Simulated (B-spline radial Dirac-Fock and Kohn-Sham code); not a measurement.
Radiative decay of the M5 hole in Rn⁶⁺

System: the Rn⁶⁺ ion, [Xe] 4f14 5d10 6s2.

Calculated with an atomic code on a B-spline grid, using a relativistic independent-particle model: LDA orbitals of the hole state, radiative multipoles to third order, Auger rates from the Coulomb interaction with a continuum orbital, Dirac-Fock energies.

| line | multipole | energy (eV) | rate (s⁻¹) | share (%) |
| --- | --- | --- | --- | --- |
| Mζ1 (M5-N3) | E1 | 2089.7 | 4.71e+12 | 2.92 |
| Mα2 (M5-N6) | E1 | 2657.2 | 7.56e+12 | 4.69 |
| Mα1 (M5-N7) | E1 | 2664.0 | 1.48e+14 | 91.8 |
| M5-O3 | E1 | 2759.5 | 9.90e+11 | 0.613 |

The listed lines hold 100.0 % of the radiative rate. The radiative width is 0.106 eV in the length form and 0.107 eV in the velocity form; the two differ because the transition energies are not eigenvalue differences of the potential that gave the orbitals.
